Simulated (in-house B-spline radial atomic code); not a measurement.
Inner levels of tennessine as electrons are removed. A shift is the extra binding of the orbital against the neutral atom ([Rn] 5f14 6d10 7s2 7p5). Computed with an all-electron radial atomic-structure program (B-spline basis): non-relativistic Hartree-Fock, average of the configuration, point nuclei.

For ions that NIST doesn't list, the configuration is carried over from the isoelectronic series.

This level leaves out relativity, spin-orbit splitting included, which matters for heavy ions.

```tsv
ion	configuration	shift of 5s (eV)	shift of 5f (eV)	shift of 4f (eV)	radius of 5s (bohr)	radius of 5f (bohr)	radius of 4f (bohr)	Σ<r²> (bohr²)	change of density at nucleus (bohr⁻³)
Ts	[Rn] 5f14 6d10 7s2 7p5	0	0	0	0.51649	0.60268	0.23308	108.91	-
Ts+	[Rn] 5f14 6d10 7s2 7p4	8.0171	8.0097	8.0244	0.51648	0.60266	0.23308	93.594	6.23
Ts2+	[Rn] 5f14 6d10 7s2 7p3	16.946	16.929	16.973	0.51647	0.60262	0.23308	81.382	13.3
Ts3+	[Rn] 5f14 6d10 7s2 7p2	26.653	26.624	26.713	0.51646	0.60256	0.23308	71.146	21.04
Ts4+	[Rn] 5f14 6d10 7s2 7p1	?	?	?	?	?	?	?	?
Ts5+	[Rn] 5f14 6d10 7s2	48.076	48.014	48.252	0.51641	0.60236	0.23308	54.5	38.33
Ts6+	[Rn] 5f14 6d10 7s1	60.404	60.39	60.74	0.51644	0.60221	0.23307	48.425	-16.96
Ts7+	[Rn] 5f14 6d9 7s1	79.185	79.027	79.797	0.51635	0.60147	0.23306	45.488	1.87
Ts8+	[Rn] 5f14 6d7 7s2	104.62	104.08	105.69	0.5161	0.60001	0.23304	45.064	117.36
Ts9+	[Rn] 5f14 6d6 7s2	124.71	123.97	126.18	0.51597	0.59907	0.23302	42.41	145.02
Ts10+	[Rn] 5f14 6d5 7s2	145.37	144.41	147.31	0.51582	0.59805	0.233	39.934	173.34
Ts11+	[Rn] 5f14 6d5 7s1	160.32	159.4	162.6	0.51584	0.59769	0.233	35.675	84.86
Ts12+	[Rn] 5f14 6d5	175.67	174.81	178.33	0.51584	0.5973	0.23299	31.651	-11.69
Ts13+	[Rn] 5f14 6d4	?	?	?	?	?	?	?	?
Ts14+	[Rn] 5f14 6d3	220.36	219	224.3	0.51547	0.59489	0.23294	27.938	21.78
Ts15+	[Rn] 5f14 6d2	?	?	?	?	?	?	?	?
Ts16+	[Rn] 5f14 6d1	266.97	265.05	272.47	0.51504	0.59224	0.23288	24.55	58.45
```

Q: Fill in the row of Ts4+.

A: shift of 5s (eV): 37.05; shift of 5f (eV): 37.006; shift of 4f (eV): 37.16; radius of 5s (bohr): 0.51644; radius of 5f (bohr): 0.60247; radius of 4f (bohr): 0.23308; Σ<r²> (bohr²): 62.302; change of density at nucleus (bohr⁻³): 29.41.

Q: Fill in the row of Ts13+.

A: shift of 5s (eV): 197.77; shift of 5f (eV): 196.66; shift of 4f (eV): 201.04; radius of 5s (bohr): 0.51567; radius of 5f (bohr): 0.59613; radius of 4f (bohr): 0.23296; Σ<r²> (bohr²): 29.75; change of density at nucleus (bohr⁻³): 4.66.

Q: Fill in the row of Ts15+.

A: shift of 5s (eV): 243.43; shift of 5f (eV): 241.8; shift of 4f (eV): 248.12; radius of 5s (bohr): 0.51527; radius of 5f (bohr): 0.5936; radius of 4f (bohr): 0.23291; Σ<r²> (bohr²): 26.207; change of density at nucleus (bohr⁻³): 39.72.

Timing: 17 timed runs behind this took 0.1 to 0.22 s of wall time each (median 0.16 s), on one thread (processor not recorded).
